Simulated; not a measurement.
Program: an electronic-structure code.

Input file:

```yaml
crystal:
  periodic: [false, false, false]
  atoms:
    - { symbol: Ti, position_ang: [0.424729, -0.082672, -0.001228] }
    - { symbol: "N", position_ang: [0.189862, 0.13881, 1.808952] }
    - { symbol: H, position_ang: [0.891844, 0.046293, 2.542205] }
    - { symbol: H, position_ang: [-0.72679, 0.420136, 2.174942] }
    - { symbol: F, position_ang: [1.875382, -1.020685, -0.246407] }
    - { symbol: F, position_ang: [0.583835, 1.482413, -0.782015] }
    - { symbol: F, position_ang: [-1.048697, -0.825279, -0.630179] }
    - { symbol: S, position_ang: [-3.317834, 0.230629, 1.738075] }
    - { symbol: H, position_ang: [-2.841274, -0.25217, 0.565525] }
    - { symbol: H, position_ang: [-3.257057, -0.988177, 2.32173] }
basis:
  gaussian: { orbitals: def2-SVP }
hamiltonian:
  xc: b3lyp
  dispersion: d4
neb:
  order_check: false
  images: 6
  f_tol: 0.05
  max_iterations: 8
  climbing: false
  final_atoms:
    - { symbol: Ti, position: [-0.30029886, 0.20204683, -0.06340355] }
    - { symbol: "N", position: [-0.57248254, -0.58192037, 2.09443827] }
    - { symbol: H, position: [-1.22190155, -1.36648367, 2.17452853] }
    - { symbol: H, position: [0.34552022, -0.9214023, 2.39136761] }
    - { symbol: F, position: [0.90117745, 1.1887318, 0.75997312] }
    - { symbol: F, position: [-0.22521109, 0.83719957, -1.68641751] }
    - { symbol: F, position: [0.13727436, -1.482635, -0.31448107] }
    - { symbol: S, position: [-2.56125477, 0.79114313, 0.06493475] }
    - { symbol: H, position: [-2.87128884, 0.34943074, 1.30456379] }
    - { symbol: H, position: [-0.85753437, 0.13318726, 2.76609606] }
  initial_path: idpp
```

Launched with:

```bash
$ dft run input.yaml --threads 4 --pin off --max-ram 5120MiB --backend cpu --events-out ev --progress --plain --runs-dir out
```

Task: What does the program answer?

Result: The program refused the input.

```
Error: 10 input errors — fix all and re-run
  1. invalid value for `neb.final_atoms`: atom 0 takes position alone, and under basis.gaussian position_ang alone
  2. invalid value for `neb.final_atoms`: atom 1 takes position alone, and under basis.gaussian position_ang alone
  3. invalid value for `neb.final_atoms`: atom 2 takes position alone, and under basis.gaussian position_ang alone
  4. invalid value for `neb.final_atoms`: atom 3 takes position alone, and under basis.gaussian position_ang alone
  5. invalid value for `neb.final_atoms`: atom 4 takes position alone, and under basis.gaussian position_ang alone
  6. invalid value for `neb.final_atoms`: atom 5 takes position alone, and under basis.gaussian position_ang alone
  7. invalid value for `neb.final_atoms`: atom 6 takes position alone, and under basis.gaussian position_ang alone
  8. invalid value for `neb.final_atoms`: atom 7 takes position alone, and under basis.gaussian position_ang alone
  9. invalid value for `neb.final_atoms`: atom 8 takes position alone, and under basis.gaussian position_ang alone
 10. invalid value for `neb.final_atoms`: atom 9 takes position alone, and under basis.gaussian position_ang alone
```

Timing: the B3LYP-D4/def2-SVP path search behind this (10 atoms in its input) lasted 0.02 s of wall time on 4 threads of Arm Neoverse V2. The host was shared with other jobs. The program was a development build.
